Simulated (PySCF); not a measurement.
## C3H9Cl3Si2: core ionisation energies

C3H9Cl3Si2.
Numbering: `[CH3:1][Si:2]([CH3:3])([Cl:4])[Si:5]([CH3:6])([Cl:7])[Cl:8]`

Structure used (PBE0-D3(BJ)/def2-SVP), in Å, numbered top down from 1:
```
atom  x, y, z in Å
C1    -1.5268    1.4943   -0.1725
Si2   -0.8488   -0.1930    0.2607
C3    -1.7768   -1.5858   -0.5635
Cl4   -0.9442   -0.4383    2.3394
Si5    1.4204   -0.3191   -0.2641
C6     2.5792    0.6608    0.8092
Cl7    1.5755    0.3410   -2.2376
Cl8    1.9963   -2.3152   -0.2163
H9    -0.9948    2.2864    0.3752
H10   -2.5975    1.5625    0.0746
H11   -1.4006    1.6745   -1.2519
H12   -1.7316   -1.4616   -1.6573
H13   -1.3230   -2.5540   -0.3062
H14   -2.8330   -1.5940   -0.2532
H15    2.3775    1.7372    0.6994
H16    3.6274    0.4647    0.5392
H17    2.4198    0.3766    1.8609
```

Level of theory: PySCF, delta-SCF UKS SCAN, pcX-2 on the ionised atom, pcseg-1 elsewhere, spin-free X2C. These are vertical core ionisation energies against the vacuum level, from separate self-consistent calculations with and without the core hole.

**Question.** List the computed XPS lines with their assignment.

**Answer.** 
```json
{"atom(s)": "C1/C3", "bonded to": "3 H and Si", "level": "C 1s", "binding energy (eV)": "290.55", "2p1/2 (eV)": "–", "above the level's lowest (eV)": "0.00", "count": "2"}
{"atom(s)": "Si2", "bonded to": "Cl, 2 C and Si", "level": "Si 2p3/2", "binding energy (eV)": "107.21", "2p1/2 (eV)": "107.84", "above the level's lowest (eV)": "0.00", "count": "1"}
{"atom(s)": "Si2", "bonded to": "Cl, 2 C and Si", "level": "Si 1s", "binding energy (eV)": "1847.04", "2p1/2 (eV)": "–", "above the level's lowest (eV)": "0.00", "count": "1"}
{"atom(s)": "Cl4", "bonded to": "Si", "level": "Cl 2p3/2", "binding energy (eV)": "205.65", "2p1/2 (eV)": "207.31", "above the level's lowest (eV)": "0.00", "count": "1"}
{"atom(s)": "Cl4", "bonded to": "Si", "level": "Cl 1s", "binding energy (eV)": "2828.24", "2p1/2 (eV)": "–", "above the level's lowest (eV)": "0.00", "count": "1"}
{"atom(s)": "Si5", "bonded to": "2 Cl, C and Si", "level": "Si 2p3/2", "binding energy (eV)": "107.91", "2p1/2 (eV)": "108.54", "above the level's lowest (eV)": "+0.70", "count": "1"}
{"atom(s)": "Si5", "bonded to": "2 Cl, C and Si", "level": "Si 1s", "binding energy (eV)": "1847.89", "2p1/2 (eV)": "–", "above the level's lowest (eV)": "+0.85", "count": "1"}
{"atom(s)": "C6", "bonded to": "3 H and Si", "level": "C 1s", "binding energy (eV)": "290.67", "2p1/2 (eV)": "–", "above the level's lowest (eV)": "+0.12", "count": "1"}
{"atom(s)": "Cl7/Cl8", "bonded to": "Si", "level": "Cl 2p3/2", "binding energy (eV)": "205.84", "2p1/2 (eV)": "207.49", "above the level's lowest (eV)": "+0.19", "count": "2"}
{"atom(s)": "Cl7/Cl8", "bonded to": "Si", "level": "Cl 1s", "binding energy (eV)": "2828.43", "2p1/2 (eV)": "–", "above the level's lowest (eV)": "+0.19", "count": "2"}
```

The 2 C 1s values lie within 0.12 eV of each other; Gaussian lines of 0.5 eV full width would blend them into one maximum.

Lowest listed Si 1s: Si2, bonded to Cl, 2 C and Si. Highest, 0.85 eV above it: Si5, bonded to 2 Cl, C and Si.

Lowest listed Si 2p3/2: Si2, bonded to Cl, 2 C and Si. Highest, 0.70 eV above it: Si5, bonded to 2 Cl, C and Si.

The 2 Cl 1s values lie within 0.19 eV of each other; Gaussian lines of 0.5 eV full width would blend them into one maximum.

The 2 Cl 2p3/2 values lie within 0.19 eV of each other.

**Question.** Give the binding energy of C 1s of C6 in hartree and in kJ/mol.

**Answer.** 290.67 eV = 10.6819 Eh = 28045 kJ/mol.

Topologically equivalent atoms share the value of their first member; where this conformer doesn't relate them by symmetry, their own values could differ. The 2p values add to the ΔSCF energy of one spin-free hole a correction within the shell (spin–orbit coupling, ligand field). 2p1/2 minus 2p3/2 (ligand field included): Si 0.63 eV, Cl 1.65 eV. Isolated species at its PBE0-D3(BJ)/def2-SVP geometry (one conformer only).

Hardware: Arm Neoverse V1, one thread (shared host). Cost: 2.2 min wall.
